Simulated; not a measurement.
Reactions of BF$_{2}$GaH$_{2}$, SMILES `F[BH][GaH][F]`.

Gas-phase electronic energies from the program, PBE0-D4/def2-TZVP geometries. CBS: MP2 limit from def2 TZ/QZ plus the TZ coupled-cluster correction, frozen cores. This one scheme is used for every species. Functionals use def2-TZVPP. B3LYP here is the variant with VWN-RPA as its local correlation; programs differ in this. Elements past krypton have def2 core potentials. For Ga, Se, Sn outer-core shells are correlated without core-valence functions, which leaves a few kJ/mol of doubt a bond. Scalar relativity is left out up to krypton. Each species was taken in one conformer, which may not be the lowest.

```
                                                                     reaction  CCSD(T)/CBS(def2) (eV)
                              `F[BH][GaH][F]` + CH₃NH₂ → `CNBF` + `[F][GaH2]`                   -1.73
`F[BH][GaH][F]` + `[BH2][SnH2][SiH3]` → `[BH2][SnH2][BH]F` + `[F][GaH][SiH3]`                    0.02
                                    `F[BH][GaH][F]` + H₂ → `[F][GaH2]` + `BF`                   -0.43
                               `F[BH][GaH][F]` + BH₃ → `[BH2][GaH][F]` + `BF`                   -0.18
                              `F[BH][GaH][F]` + H₂Se → `[F][GaH][SeH]` + `BF`                       ?
               `F[BH][GaH][F]` + `O=CO[SiH3]` → `O=CBF` + `[F][GaH][O][SiH3]`                   -0.69
                        `F[BH][GaH][F]` + `N=CCN` → `N=CC(N)BF` + `[F][GaH2]`                       ?
                                  `F[BH][GaH][F]` + H₂S → `FBS` + `[F][GaH2]`                   -1.07
                     `F[BH][GaH][F]` + `C[Se]BCl` → `FBBCl` + `C[Se][GaH][F]`                   -0.24
                            `F[BH][GaH][F]` + `NBO` → `NBBF` + `[OH][GaH][F]`                       ?
```

(1) Fill in the missing values. (Estimate.)

Largest T1 diagnostic: 0.016, for `O=CO[SiH3]`.

Answers

(1) Computed: `F[BH][GaH][F]` + H₂Se → `[F][GaH][SeH]` + `BF`: -1.39 eV; `F[BH][GaH][F]` + `N=CCN` → `N=CC(N)BF` + `[F][GaH2]`: -0.21 eV; `F[BH][GaH][F]` + `NBO` → `NBBF` + `[OH][GaH][F]`: +0.60 eV.

Wall-clock times of runs on species here (2 to 12 atoms): PBE0-D4/def2-TZVPP single point (26 runs), 0.05 to 3.9 s each on 2 to 4 threads; CCSD(T)/def2-TZVPP single point (26 runs), 0.1 s to 4.9 min each on 2 to 4 threads, plus one NVIDIA H100 GPU for 3 of the runs; PBE0-D4/def2-TZVP relaxation (26 runs), 0.15 s to 2 min each on 2 to 4 threads, plus one NVIDIA H100 GPU for one of the runs; PBE0-D4/def2-TZVP vibrational analysis (25 runs), 0.15 s to 2.3 min each on 2 to 4 threads, plus one NVIDIA H100 GPU for one of the runs. They ran on various AMD EPYC, Arm Neoverse and Intel Xeon processors (where recorded). Some hosts and some GPUs were shared, and the program was a development build.
